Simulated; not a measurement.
Reactions of CH₇BrSi₂ (`[SiH3]C[SiH2]Br`).

Computed with an electronic-structure code on PBE0-D4/def2-TZVP structures; ΔE is electronic, products minus reactants. CCSD(T)/CBS adds triple-zeta CCSD(T) − MP2 to the extrapolated MP2 energy (def2 sets, frozen cores). This one scheme is used for every species. DFT in def2-TZVPP. def2 core potentials past Kr. For Br, Ga, Ge, I, In outer-core shells are correlated without core-valence functions, which leaves a few kJ/mol of doubt a bond. Scalar relativity is left out up to krypton. Each species was taken in one conformer, which may not be the lowest.

| reaction | r2SCAN-D4 (eV) | CCSD(T)/CBS(def2) (eV) |
| --- | --- | --- |
| `[SiH3]C[SiH2]Br` + `CCSCS` → `CC[SiH2]Br` + `[SiH3]CSCS` | 0.23 | 0.23 |
| `[SiH3]C[SiH2]Br` + `C[O][In]([OH])[OH]` → `C[O][In]([OH])[O][SiH3]` + `C[SiH2]Br` | -1.01 | -1.03 |
| `[SiH3]C[SiH2]Br` + `[GeH3][I]` → `[SiH3]C[SiH2]I` + `[GeH3][Br]` | 0.12 | 0.12 |
| `[SiH3]C[SiH2]Br` + `CS[SiH2]O` → `CS[SiH2]O[SiH3]` + `C[SiH2]Br` | -1.03 | -1.05 |
| `[SiH3]C[SiH2]Br` + `[OH][AlH2]` → `[AlH2][O][SiH2]Br` + `C[SiH3]` | -1.17 | -1.17 |
| `[SiH3]C[SiH2]Br` + `O=CC(F)(F)Cl` → `O=C[SiH2]Br` + `FC(F)(Cl)C[SiH3]` | 0.31 | 0.27 |
| `[SiH3]C[SiH2]Br` + `C[O][Ga]([OH])[Br]` → `C[O][Ga]([Br])[O][SiH3]` + `C[SiH2]Br` | -0.97 | -0.99 |
| `[SiH3]C[SiH2]Br` + `C#COC` → `COC#C[SiH3]` + `C[SiH2]Br` | -0.51 | -0.45 |
| `[SiH3]C[SiH2]Br` + `BO` → `BOC[SiH3]` + `[SiH3]Br` | 1.25 | 1.27 |
| `[SiH3]C[SiH2]Br` + `N[SiH3]` → `[SiH3]N[SiH2]Br` + `C[SiH3]` | -0.64 | -0.64 |

Largest T1 diagnostic: 0.017, for `C[O][In]([OH])[OH]`.

Wall-clock times of runs on species here (5 to 13 atoms): PBE0-D4/def2-TZVPP single point (27 runs), 0.6 to 12 s each on 2 to 4 threads, plus one NVIDIA H100 GPU for one of the runs; PBE0-D4/def2-TZVP vibrational analysis (17 runs), 13 s to 9.2 min each on 2 to 4 threads, plus one NVIDIA H100 GPU for one of the runs. They ran on various AMD EPYC, Arm Neoverse and Intel Xeon processors (where recorded). Some hosts and some GPUs were shared, so the times are rough. The program was a development build.
